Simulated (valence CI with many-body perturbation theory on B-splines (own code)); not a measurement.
E1 line list for Th LXXVI

Calculated by valence CI with perturbative core correlation (CI+MBPT): five valence electrons over a frozen Dirac-Fock core [Ne], a basis of 11 s, 11 p, 10 d, 8 f, 5 g, 2 h functions for each j, with the one-electron correlation potential Σ1 (screened to all orders), the two-electron term Σ2, the three-electron term Σ3, Breit, model QED; selected single and double excitations, second order for the rest, scaled by the run's own slope (own B-spline code, finite nucleus).

The last digits are not significant, and no measured levels were compared; by estimate large intervals hold to a few tenths of a per cent, small ones and those within an open d or f shell to about a per cent. Among the levels kept, up to 3300 cm⁻¹ of a level comes from second order outside the variational space, and about a tenth of that is noise between levels of different J, which matters for small intervals.

Lines 51 to 100 of 591 in falling wavelength, among levels below 204.85 Ry, chosen from the strongest by gf and those to the six lowest levels. Wavelengths and rates use the calculated energies. Electric multipoles are in the length gauge, E1 and E2 with the static RPA response of the core. Weak lines are less certain than strong ones. Lines between different terms over intervals too small for the method are left out, as are lines whose strength nearly cancels. The highest levels of a list are the least certain.

Levels are named by their leading jj configuration (3d3/2^4 stands for four electrons in 3d with j = 3/2), which in mixed levels can hold well under half, so a name can repeat and another be missing. Letters in brackets count levels of one name in rising energy.

```
λ vac (Å)                               Upper                               Lower   A (s⁻¹)  S (a.u.) with core polarisation  S without
    46.98  (3s^2 3p1/2 3p3/2 3d3/2) J=3/2 [a]          (3s^2 3p1/2 3p3/2^2) J=1/2  5.12e+09                         1.05e-03   1.06e-03
    46.77  (3s 3p1/2^2 3p3/2 3d5/2) J=5/2 [b]  (3s^2 3p1/2 3p3/2 3d5/2) J=5/2 [b]  2.84e+10                         8.59e-03   8.70e-03
    46.58        (3s 3p1/2 3p3/2^3) J=3/2 [b]                (3s^2 3p3/2^3) J=3/2  4.41e+10                         8.80e-03   8.92e-03
    46.58          (3s 3p1/2^2 3d5/2^2) J=7/2          (3s^2 3p1/2 3d5/2^2) J=7/2  2.79e+10                         1.11e-02   1.13e-02
    45.79  (3s 3p1/2^2 3d3/2 3d5/2) J=5/2 [b]  (3s^2 3p1/2 3d3/2 3d5/2) J=7/2 [a]  3.37e+10                         9.59e-03   9.71e-03
    45.77       (3p1/2^2 3p3/2^2 3d3/2) J=5/2  (3s 3p1/2 3p3/2^2 3d3/2) J=7/2 [b]  4.53e+10                         1.28e-02   1.30e-02
    45.66  (3s 3p1/2^2 3p3/2 3d3/2) J=5/2 [b]      (3s^2 3p1/2 3p3/2 3d3/2) J=7/2  7.50e+10                         2.11e-02   2.14e-02
    45.43  (3s 3p1/2 3p3/2^2 3d5/2) J=7/2 [c]          (3s^2 3p3/2^2 3d5/2) J=9/2  5.58e+10                         2.07e-02   2.09e-02
    45.40  (3s 3p1/2 3p3/2^2 3d5/2) J=9/2 [c]          (3s^2 3p3/2^2 3d5/2) J=9/2  4.82e+10                         2.22e-02   2.25e-02
    45.31      (3s 3p1/2 3p3/2 3d3/2^2) J=9/2  (3s 3p1/2 3p3/2^2 3d3/2) J=7/2 [b]  1.71e+10                         7.85e-03   7.95e-03
    45.16          (3s 3p1/2^2 3p3/2^2) J=3/2          (3s^2 3p1/2 3p3/2^2) J=3/2  2.95e+10                         5.36e-03   5.43e-03
    45.05  (3s 3p1/2^2 3d3/2 3d5/2) J=3/2 [b]  (3s^2 3p1/2 3d3/2 3d5/2) J=5/2 [a]  4.81e+10                         8.68e-03   8.79e-03
    45.01             (3p1/2^2 3p3/2^3) J=3/2            (3s 3p1/2 3p3/2^3) J=5/2  1.10e+11                         1.99e-02   2.01e-02
    44.90  (3s 3p1/2^2 3p3/2 3d5/2) J=7/2 [b]      (3s^2 3p1/2 3p3/2 3d5/2) J=9/2  6.64e+10                         2.37e-02   2.40e-02
    44.72  (3s^2 3p1/2 3p3/2 3d3/2) J=5/2 [a]          (3s^2 3p1/2 3p3/2^2) J=5/2  1.38e+10                         3.65e-03   3.69e-03
    44.69  (3s 3p1/2 3p3/2 3d3/2^2) J=5/2 [e]          (3s^2 3p3/2 3d3/2^2) J=7/2  5.75e+10                         1.52e-02   1.54e-02
    44.67  (3s 3p1/2 3p3/2 3d3/2^2) J=5/2 [a]  (3s 3p1/2 3p3/2^2 3d3/2) J=7/2 [a]  4.29e+10                         1.13e-02   1.15e-02
    44.54  (3s 3p1/2 3p3/2^2 3d3/2) J=5/2 [e]          (3s^2 3p3/2^2 3d3/2) J=7/2  6.70e+10                         1.75e-02   1.77e-02
    44.43  (3s 3p1/2 3p3/2^2 3d5/2) J=5/2 [c]          (3s^2 3p3/2^2 3d5/2) J=7/2  3.99e+10                         1.04e-02   1.05e-02
    44.05          (3s 3p1/2^2 3p3/2^2) J=1/2          (3s^2 3p1/2 3p3/2^2) J=3/2  4.67e+08                         3.94e-05   3.98e-05
    43.68          (3s 3p1/2^2 3d3/2^2) J=5/2  (3s 3p1/2^2 3p3/2 3d3/2) J=3/2 [b]  3.52e+10                         8.69e-03   8.79e-03
    43.65  (3s^2 3p1/2 3p3/2 3d3/2) J=3/2 [a]          (3s^2 3p1/2 3p3/2^2) J=5/2  4.53e+10                         7.44e-03   7.52e-03
    43.56       (3p1/2^2 3p3/2^2 3d3/2) J=7/2      (3s 3p1/2 3p3/2^2 3d3/2) J=9/2  1.36e+11                         4.45e-02   4.51e-02
    42.88  (3s 3p1/2^2 3p3/2 3d3/2) J=1/2 [b]  (3s^2 3p1/2 3p3/2 3d3/2) J=3/2 [a]  9.92e+10                         7.72e-03   7.82e-03
    42.68       (3p1/2^2 3p3/2^2 3d3/2) J=1/2             (3p1/2^2 3p3/2^3) J=3/2  1.37e+11                         1.05e-02   1.07e-02
    42.54  (3s^2 3p1/2 3p3/2 3d3/2) J=5/2 [a]          (3s^2 3p1/2 3p3/2^2) J=3/2  4.22e+08                         9.63e-05   9.77e-05
    42.46  (3s 3p1/2^2 3p3/2 3d5/2) J=7/2 [b]  (3s^2 3p1/2 3p3/2 3d5/2) J=7/2 [a]  3.18e+10                         9.61e-03   9.73e-03
    42.40      (3s^2 3p1/2 3p3/2 3d3/2) J=7/2          (3s^2 3p1/2 3p3/2^2) J=5/2  3.79e+09                         1.14e-03   1.16e-03
    41.88          (3s^2 3p1/2^2 3d3/2) J=3/2          (3s^2 3p1/2^2 3p3/2) J=3/2  2.10e+10                         3.05e-03   3.08e-03
    41.80  (3s^2 3p1/2 3p3/2 3d3/2) J=1/2 [a]          (3s^2 3p1/2 3p3/2^2) J=3/2  9.65e+09                         6.96e-04   7.03e-04
    41.57  (3s^2 3p1/2 3p3/2 3d3/2) J=3/2 [a]          (3s^2 3p1/2 3p3/2^2) J=3/2  1.33e+08                         1.88e-05   1.87e-05
    40.05       (3p1/2^2 3p3/2^2 3d3/2) J=5/2  (3s 3p1/2 3p3/2^2 3d3/2) J=7/2 [a]  5.05e+10                         9.61e-03   9.74e-03
    38.99      (3s^2 3p1/2 3d3/2 3d5/2) J=9/2      (3s^2 3p1/2 3p3/2 3d5/2) J=9/2  2.60e+10                         7.59e-03   7.68e-03
    37.66  (3s^2 3p1/2 3p3/2 3d3/2) J=1/2 [b]          (3s^2 3p1/2 3p3/2^2) J=1/2  3.15e+09                         1.66e-04   1.69e-04
    37.26  (3s^2 3p1/2 3p3/2 3d3/2) J=5/2 [b]          (3s^2 3p1/2 3p3/2^2) J=5/2  5.43e+09                         8.32e-04   8.43e-04
    37.23  (3s^2 3p1/2 3p3/2 3d3/2) J=3/2 [b]          (3s^2 3p1/2 3p3/2^2) J=1/2  2.57e+09                         2.61e-04   2.64e-04
    36.11      (3s 3p1/2^2 3d3/2 3d5/2) J=9/2      (3s 3p1/2^2 3p3/2 3d5/2) J=9/2  3.05e+10                         7.09e-03   7.17e-03
    35.73  (3s^2 3p1/2 3p3/2 3d3/2) J=5/2 [b]          (3s^2 3p1/2 3p3/2^2) J=3/2  9.64e+08                         1.30e-04   1.31e-04
    35.11  (3s^2 3p1/2 3p3/2 3d3/2) J=3/2 [b]          (3s^2 3p1/2 3p3/2^2) J=5/2  7.44e+09                         6.36e-04   6.47e-04
    34.10  (3s^2 3p1/2 3p3/2 3d3/2) J=1/2 [b]          (3s^2 3p1/2 3p3/2^2) J=3/2  1.47e+10                         5.77e-04   5.84e-04
    33.75  (3s^2 3p1/2 3p3/2 3d3/2) J=3/2 [b]          (3s^2 3p1/2 3p3/2^2) J=3/2  7.59e+08                         5.76e-05   5.88e-05
    30.36          (3s^2 3p1/2 3p3/2^2) J=5/2          (3s^2 3p1/2^2 3d5/2) J=5/2  1.39e+08                         1.15e-05   1.17e-05
    29.08          (3s 3p1/2^2 3d5/2^2) J=7/2  (3s^2 3p1/2 3d3/2 3d5/2) J=5/2 [b]  8.38e+10                         8.14e-03   8.21e-03
    26.05  (3s^2 3p1/2 3p3/2 3d5/2) J=3/2 [a]          (3s^2 3p1/2 3p3/2^2) J=1/2  5.37e+09                         1.87e-04   1.89e-04
    26.01  (3s 3p1/2^2 3d3/2 3d5/2) J=7/2 [b]          (3s^2 3p1/2 3d3/2^2) J=5/2  2.11e+11                         1.47e-02   1.48e-02
    25.91  (3s^2 3p1/2 3p3/2 3d5/2) J=7/2 [a]          (3s^2 3p1/2 3p3/2^2) J=5/2  2.71e+09                         1.86e-04   1.88e-04
    25.54          (3s 3p1/2^2 3d5/2^2) J=7/2  (3s^2 3p1/2 3d3/2 3d5/2) J=5/2 [a]  9.97e+10                         6.56e-03   6.63e-03
    25.44          (3s 3p1/2^2 3d5/2^2) J=5/2  (3s 3p1/2^2 3p3/2 3d5/2) J=3/2 [b]  1.93e+11                         9.39e-03   9.48e-03
    25.31          (3s 3p1/2^2 3d5/2^2) J=9/2  (3s 3p1/2^2 3p3/2 3d5/2) J=7/2 [b]  1.81e+11                         1.44e-02   1.46e-02
    25.21          (3s^2 3p3/2^2 3d5/2) J=1/2                (3s^2 3p3/2^3) J=3/2  3.28e+11                         5.19e-03   5.24e-03
```

The calculation behind this took 2.8 min of wall time on one thread of Arm Neoverse V1. The host was shared with other jobs.
